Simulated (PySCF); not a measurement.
**Working out the ionisation energy of Fr**

Fr [Rn] 7s1 (2S) → Fr+ [Rn] (1S). Calculation: PySCF 2.14, in ANO-RCC-VTZP (9s8p5d3f2g, 97 functions); scalar relativity by spin-free X2C-1e. Frozen: [Xe] 4f14 5d10. Energies in hartree (1 hartree = 27.21139 eV):

```
             part     Fr (lower)    Fr+ (upper)
              UHF  -24257.529024  -24257.397629
MP2 opposite-spin      -0.112287      -0.105824
    MP2 same-spin      -0.038028      -0.032226
```

Q: What does Hartree-Fock give?

A: (-24257.397629) − (-24257.529024) = 0.131395 hartree = 3.575 eV.

Q: What do MP2 and SCS-MP2 (6/5 opposite-spin, 1/3 same-spin) give?

A: The opposite-spin parts differ by 0.176 eV and the same-spin parts by 0.158 eV. MP2: 3.575 + (0.176) + (0.158) = 3.909 eV. SCS-MP2: 3.575 + 1.2 × (0.176) + (0.158)/3 = 3.839 eV.

Measured between the centres of the two terms (NIST): 4.073 eV, so MP2 (valence and next inner shell) is off by -0.164 eV.

What remains against the reference includes basis incompleteness, the frozen core and correlation beyond second order.
